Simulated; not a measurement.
## Isomers

Structures of C2H5BSi, closed shell, relaxed at PBE0-D4/def2-TZVP (vibrations not checked; lower isomers may exist, and structures with a doubtful reference or unclear bonds are left out). Basis: def2-TZVPP; cores frozen in the correlated methods. B3LYP uses VWN-RPA correlation.

(1) Rank them by CCSD(T) energy, lowest first, and give each one's height above the lowest. Links in brackets join atoms within 1.22 times the sum of their covalent radii (1.1 for two metals). (To be estimated.)
A.
C₂H₅BSi ([BH][CH][CH][SiH2])
```
9
angstrom
B 0.5236 1.9658 -1.6382
C 0.0229 0.8818 -0.9247
C 0.3995 0.2950 0.3313
Si -0.3133 -1.0651 1.1129
H 0.8961 2.8681 -2.2916
H 1.2320 0.7593 0.8556
H -0.8161 0.4198 -1.4609
H -1.4524 -1.8030 0.5266
H 0.1959 -1.5461 2.4117
```
B.
C₂H₅BSi ([BH2][C][C][SiH3])
```
9
angstrom
B 0.6768 1.2635 -1.7093
C 0.3296 0.3478 -0.5741
C 0.0475 -0.3965 0.3488
Si -0.3865 -1.5030 1.7344
H -0.1256 2.0562 -2.0997
H -0.6075 -0.6691 2.9408
H 1.7543 1.1965 -2.2185
H -1.6297 -2.2322 1.3847
H 0.7103 -2.4691 1.9835
```
C.
C₂H₅BSi ([CH2][B][CH][SiH2])
```
9
angstrom
C 0.9680 -0.4507 -1.2328
B 0.4109 -0.4156 0.0392
C -0.2662 -0.3088 1.3499
Si -1.7187 0.5955 1.2689
H 0.8524 -1.3007 -1.8977
H 0.1365 -0.6947 2.2807
H 1.5763 0.3582 -1.6245
H -2.2335 1.0974 -0.0186
H -2.5449 0.9727 2.4433
```
D.
C₂H₅BSi ([SiH3][C]1[BH][CH]1)
```
9
angstrom
Si -0.4553 1.1284 -0.8775
C 0.1287 -0.2135 0.2521
C 0.2121 -1.5611 0.3626
B 0.7412 -0.7840 1.4752
H -1.0521 0.5779 -2.1228
H -1.4724 1.9404 -0.1624
H 0.7020 1.9910 -1.2266
H -0.0605 -2.4236 -0.2313
H 1.2562 -0.6556 2.5308
```

(2) Do PBE-D4, r2SCAN-D4, PBE0-D4, B3LYP-D4, wB97M-V, HF, MP2 give the same order? (Judge from chemistry; the calculation decides.)

T1 diagnostic: at most 0.015. The restricted Hartree–Fock reference is unstable towards an unrestricted one at one or more of these structures.

For scale, one of the runs: CCSD(T)/def2-TZVPP, 205 basis functions, launched by `dft run in.yaml --threads 2 --pin off --events-out ev --progress --plain --max-ram 4352MiB`. The run took 91 s on 2 CPU threads of an Intel Xeon (shared host), with 2.6 GiB of host memory at its peak.

Answers

(1) By the calculation: D (0.00 kcal/mol), B (3.47 kcal/mol), C (17.50 kcal/mol), A (40.34 kcal/mol). Heights count from the lowest.

(2) The calculation gives: All do.
